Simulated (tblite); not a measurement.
Species: C₄H₇FNSi (doublet state).
Geometry (GFN2-xTB, Å), atoms numbered from 1 in this order:
```xyz
14
C4H7FNSi angstrom
C      1.775    1.164    0.450
Si     1.185   -0.571    0.356
F      2.345   -1.464   -0.334
C     -0.344   -0.790   -0.774
C     -1.653   -0.324   -0.128
C     -1.621    1.084    0.164
N     -1.579    2.205    0.387
H      2.789    1.433    0.211
H      1.138    1.977    0.747
H      0.945   -1.245    1.632
H     -0.449   -1.846   -1.033
H     -0.199   -0.250   -1.711
H     -1.832   -0.863    0.807
H     -2.500   -0.510   -0.797
```

Calculated harmonic vibrations of the isolated species, GFN2-xTB (tblite), most abundant isotopes, no scaling. This tight-binding method is rough: wavenumbers can miss measured ones by several per cent, in bad cases by 10 to 20. Modes of hydrogen on silicon can be 10 to 20 % off. One conformer, not necessarily the lowest. Open shells enter through the occupations alone, without spin polarisation, and single modes of such species can be off by tens of per cent.

Harmonic wavenumbers (cm⁻¹): 35.2, 82.2, 140.4, 153.5, 182.0, 195.3, 235.7, 292.8, 384.1, 540.7, 556.7, 622.1, 651.1, 669.4, 729.2, 764.0, 800.9, 881.0, 921.5, 941.4, 1078.4, 1104.0, 1157.9, 1274.6, 1308.7, 1374.6, 1435.5, 1469.5, 2243.8, 2412.0, 2935.9, 2959.2, 2978.0, 2990.6, 3102.8, 3151.6.

A = 3889, B = 1354, C = 1069 MHz; mass 116.033 u (most abundant isotopes); point group C1, symmetry number 1; spin multiplicity 2.

Question: What is the zero-point energy?

Answer: ½Σν̃ = 21378 cm⁻¹ = 255.74 kJ/mol.

Question: Entropy at 273.15 K, 1 bar (ideal gas, RRHO, classical rotation)?

Answer: Translation 166.32, rotation 117.89, vibration 104.43, spin (R ln 2) 5.76: S = 394.4 J/(mol K).

Question: And Cp and H(273.15 K) − H(0)?

Answer: Cp = 136.30 J/(mol K), of which vibrations give 103.05 (their classical limit is 36 R = 299.3); H(273.15 K) − H(0) = 23.94 kJ/mol without the zero-point energy, 14.86 from vibrations.

Question: Which modes carry the vibrational entropy at 273.15 K?

Answer: 35.2 cm⁻¹: 22.34; 82.2 cm⁻¹: 15.34; 140.4 cm⁻¹: 11.01; 153.5 cm⁻¹: 10.30; 182.0 cm⁻¹: 8.98; 195.3 cm⁻¹: 8.44 J/(mol K); the other 30 give 28.03 together.

Question: Blend soft modes into free rotors: weight 1/[1 + (100 cm⁻¹/ν̃)⁴] for the oscillator and the rest for a rotor with moment μB/(μ + B), μ = h/(8π²ν), B = 10⁻⁴⁴ kg m². What vibrational entropy results?

Answer: 95.95 J/(mol K) in place of 104.43, which changes −T·S at 273.15 K by +2.32 kJ/mol.

Question: What must be added to the electronic energy to get the Gibbs energy at 273.15 K and 1 bar?

Answer: ZPE + [H(273.15 K) − H(0)] − T·S = 255.74 + 23.94 − 107.73 = 171.95 kJ/mol.

Hindered rotation and anharmonicity are outside this model. Other conformers, if any are populated, would add a mixing term that is left out. The structure is chiral; the term R ln 2 for an equal mix with its mirror image is left out.

Time and hardware: the GFN2-xTB harmonic vibrations run behind this (14 atoms in its input) needed 0.31 s (wall time) on one thread of Arm Neoverse V2. The host was shared with other jobs.
